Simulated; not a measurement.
# A barrier at the coupled-cluster level

Start structure (CH13ClGe4, singlet), relaxed at PBE0-D4/def2-TZVP:

```xyz
19
angstrom
Ge 0.0092 -0.3843 -0.3120
Ge 1.9252 -0.2393 1.1740
Ge -0.0651 1.6117 -1.7029
Ge -2.0087 -0.6495 1.0229
C 0.2426 -1.9685 -1.4597
H 0.3102 2.2108 2.0507
Cl -0.7771 2.8565 1.8187
H 1.8110 0.9930 2.1053
H 2.0374 -1.4735 2.0873
H 3.2441 -0.0828 0.3956
H -1.4807 2.2079 -1.7480
H 0.9107 2.6848 -1.1939
H 0.3501 1.2279 -3.1373
H -2.5136 -2.0981 0.8688
H -1.7308 -0.3962 2.5133
H -3.1173 0.3058 0.5542
H 0.3017 -2.8702 -0.8490
H -0.6052 -2.0604 -2.1398
H 1.1560 -1.8754 -2.0484
```

The step: CH₁₂Ge₄ ([CH3][Ge]([GeH3])([GeH3])[GeH3]) + HCl → CH₉ClGe₃ ([CH3][Ge]([Cl])([GeH3])[GeH3]) + GeH₄; bonds formed: Ge1–Cl7, Ge2–H6; bonds broken: Ge1–Ge2, H6–Cl7. Program: an electronic-structure code. Basis: def2-TZVPP and def2-QZVPP. Cores are frozen in the correlated methods. Filled d shells of the heavier atoms are correlated. The def2 sets are not built for correlating such inner shells, so the correlated values are less sure here. Extrapolation: Hartree–Fock as exp(−7.88 √X), correlation as X^−2.97. Energies below are by CCSD(T) at an estimated basis limit (MP2 extrapolated from triple and quadruple zeta, plus CCSD(T) − MP2 in triple zeta).

(1) What are the electronic barrier and the energy of the step, from the start structure to the end structure? (Judge from chemistry; the value comes from the calculation.)

T1 diagnostic: at most 0.013.

Answers

(1) The calculation gives: Barrier 161.8 kJ/mol; step energy -33.5 kJ/mol (downhill); reverse barrier, their difference, 195.4 kJ/mol. Barrier and step energy count from the start structure, the reverse barrier from the end structure.

The saddle point: One imaginary mode of 243i cm⁻¹.
| pair | start (Å) | saddle (Å) | end (Å) |
| --- | --- | --- | --- |
| Ge1–Cl7 | 3.96 | 2.91 | 2.19 |
| Ge2–H6 | 3.06 | 1.68 | 1.53 |
| Ge1–Ge2 | 2.43 | 2.89 | 4.95 |
| H6–Cl7 | 1.29 | 1.99 | 3.52 |

Zero-point energy (harmonic, PBE0-D4): ZPE is 302.6 kJ/mol at the start and 300.5 kJ/mol at the saddle, so the barrier goes from 161.8 to 159.8 kJ/mol.

Labels in which every atom is bracketed show which atoms are joined, not bond orders.

For scale, one of the runs: CCSD(T)/def2-TZVPP, 447 basis functions, launched by `dft run in.yaml --threads 5 --pin off --events-out ev --progress --plain --max-ram 66560MiB --backend cuda --devices 0, --max-vram 37GiB`. The run took 59 s on 5 CPU threads of an AMD EPYC 7R13 and a share of one NVIDIA H100 (shared host), with 1.1 GiB of host memory at its peak.
